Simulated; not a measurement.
Values are calculated unless marked as measured or tabulated.
Po III, 82 electrons, occupied as [Hg] 6p2. Code: a radial shooting solver on a logarithmic mesh with Libxc functionals. Model: Dirac Kohn-Sham, PBE, spin-unpolarised, spherical densities, finite nucleus; open shells are shared between the two j in proportion to 2j + 1; Fermi nuclear charge, rms radius 5.5628 fm.

Radial electron density D(r) = 4 pi r^2 rho(r):

r (bohr),D(r) (e/bohr)
0.0005955,6.714
0.0006933,8.420
0.0008071,10.53
0.0009396,13.11
0.001094,16.26
0.001273,20.08
0.001471,24.41
0.001712,29.81
0.001993,36.17
0.00232,43.54
0.002701,51.93
0.003145,61.30
0.003661,71.47
0.004262,82.17
0.004961,92.96
0.005776,103.2
0.00667,111.8
0.007765,119.0
0.00904,123.4
0.01052,124.7
0.01225,122.9
0.01426,118.7
0.0166,113.8
0.01933,110.4
0.0225,110.9
0.0262,117.0
0.0305,128.4
0.03522,141.7
0.041,153.8
0.04774,158.8
0.05557,154.0
0.06469,141.9
0.07531,129.9
0.08768,126.4
0.1021,134.3
0.1188,146.6
0.1383,150.0
0.1598,137.4
0.186,112.3
0.2165,91.43
0.2521,87.51
0.2934,96.78
0.3416,102.7
0.3977,93.17
0.463,71.05
0.539,48.82
0.6275,35.27
0.7305,29.78
0.8436,26.96
0.9821,22.72
1.143,17.09
1.331,11.73
1.549,7.745
1.804,5.140
2.1,3.418
2.445,2.176
2.846,1.256
3.313,0.6293
3.826,0.2794
4.455,0.09729
5.186,0.02641
6.037,0.005314
7.028,0.0007540

D(r) has 4 maxima, at r = 0.0104, 0.0477, 0.133, 0.339 bohr, and minima at 0.0206, 0.0849, 0.240 bohr, inside which lie 2.05, 11.00, 30.04 electrons.

The calculation behind this took 0.16 s on one thread (processor not recorded).
